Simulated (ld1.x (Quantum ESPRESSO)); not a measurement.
selenium (Se) PAW: all-electron and pseudo phase curves

- Element: Se
- Generator: ld1.x (Quantum ESPRESSO) 7.5
- Type: PAW
- Functional: LDA (PZ)
- Relativity: scalar-relativistic
- Frozen core: [Ar] 3d10
- Valence charge: 6
- Reference configuration: 4s1.5 4p4.5
- Partial waves: 4s (bound): rcut 1.45, rcutus 1.65 bohr; 4s channel at -0.1 Ry: rcut 1.45, rcutus 1.65 bohr; 4p (bound): rcut 1.20, rcutus 1.45 bohr; 4p channel at -0.15 Ry: rcut 1.20, rcutus 1.45 bohr; 4d channel at 0.4 Ry: rcut 1.35, rcutus 1.75 bohr; 4d channel at 1.8 Ry: rcut 1.35, rcutus 1.75 bohr
- Local potential: all-electron potential smoothed inside 1.65 bohr (lloc = -1)
- Core correction: a·sin(br)/r model core, default radius (ld1.x builds one for every PAW set, though the input has nlcc=.false.)
- Augmentation charge: PSQ, inside the norm-conserving radii

The phase is arctan(r·u′/u) with u = r·R(r), unwrapped; energies in Ry, scanned from -3 to 5 Ry. A pole is an energy at which the radial function vanishes at the test radius. The pseudo phase is shifted by a multiple of π to meet the all-electron one at the reference energy, and phase errors are pseudo minus all-electron; the curves can meet again beyond the range given. Levels narrower than the energy grid can be missing from the lists of poles.

Problem. For each channel, where are the poles, and over which energies does the pseudopotential scatter like the atom?

Solution.

```
channel  radius (bohr)  reference energy (Ry)  poles, all-electron  poles, pseudo  unbroken range about the reference energy with phases within 0.05 rad  phase error 1 Ry above the reference energy (rad)
      s           1.90                  -1.32                 1.37           1.37                                                        the whole range                                             +0.000
      p           1.90                  -0.51                 3.08     2.84, 4.02                                                              below 3.2                                             -0.000
      d           1.90                   0.40                 none           none                                                        the whole range                                             +0.001
```

Phases in the p channel:

```json
{"E (Ry)": "-3.00", "all-electron": "1.160", "pseudo": "1.159"}
{"E (Ry)": "-2.76", "all-electron": "1.130", "pseudo": "1.130"}
{"E (Ry)": "-2.52", "all-electron": "1.094", "pseudo": "1.094"}
{"E (Ry)": "-2.28", "all-electron": "1.050", "pseudo": "1.050"}
{"E (Ry)": "-2.04", "all-electron": "0.994", "pseudo": "0.994"}
{"E (Ry)": "-1.80", "all-electron": "0.922", "pseudo": "0.922"}
{"E (Ry)": "-1.56", "all-electron": "0.827", "pseudo": "0.827"}
{"E (Ry)": "-1.32", "all-electron": "0.696", "pseudo": "0.696"}
{"E (Ry)": "-1.08", "all-electron": "0.515", "pseudo": "0.514"}
{"E (Ry)": "-0.84", "all-electron": "0.264", "pseudo": "0.264"}
{"E (Ry)": "-0.60", "all-electron": "-0.052", "pseudo": "-0.052"}
{"E (Ry)": "-0.36", "all-electron": "-0.388", "pseudo": "-0.388"}
{"E (Ry)": "-0.12", "all-electron": "-0.679", "pseudo": "-0.679"}
{"E (Ry)": "0.12", "all-electron": "-0.899", "pseudo": "-0.899"}
{"E (Ry)": "0.36", "all-electron": "-1.057", "pseudo": "-1.057"}
{"E (Ry)": "0.60", "all-electron": "-1.171", "pseudo": "-1.172"}
{"E (Ry)": "0.84", "all-electron": "-1.256", "pseudo": "-1.257"}
{"E (Ry)": "1.08", "all-electron": "-1.322", "pseudo": "-1.323"}
{"E (Ry)": "1.32", "all-electron": "-1.373", "pseudo": "-1.375"}
{"E (Ry)": "1.56", "all-electron": "-1.415", "pseudo": "-1.417"}
{"E (Ry)": "1.80", "all-electron": "-1.450", "pseudo": "-1.453"}
{"E (Ry)": "2.04", "all-electron": "-1.479", "pseudo": "-1.484"}
{"E (Ry)": "2.28", "all-electron": "-1.504", "pseudo": "-1.511"}
{"E (Ry)": "2.52", "all-electron": "-1.527", "pseudo": "-1.536"}
{"E (Ry)": "2.76", "all-electron": "-1.547", "pseudo": "-1.562"}
{"E (Ry)": "3.00", "all-electron": "-1.565", "pseudo": "-1.592"}
{"E (Ry)": "3.24", "all-electron": "-1.582", "pseudo": "-1.641"}
{"E (Ry)": "3.48", "all-electron": "-1.597", "pseudo": "-2.062"}
{"E (Ry)": "3.72", "all-electron": "-1.612", "pseudo": "-4.635"}
{"E (Ry)": "3.96", "all-electron": "-1.626", "pseudo": "-4.703"}
{"E (Ry)": "4.20", "all-electron": "-1.640", "pseudo": "-4.732"}
{"E (Ry)": "4.44", "all-electron": "-1.653", "pseudo": "-4.751"}
{"E (Ry)": "4.68", "all-electron": "-1.667", "pseudo": "-4.767"}
{"E (Ry)": "4.92", "all-electron": "-1.680", "pseudo": "-4.781"}
```

The calculation behind this took 1.7 s on one thread (processor not recorded).
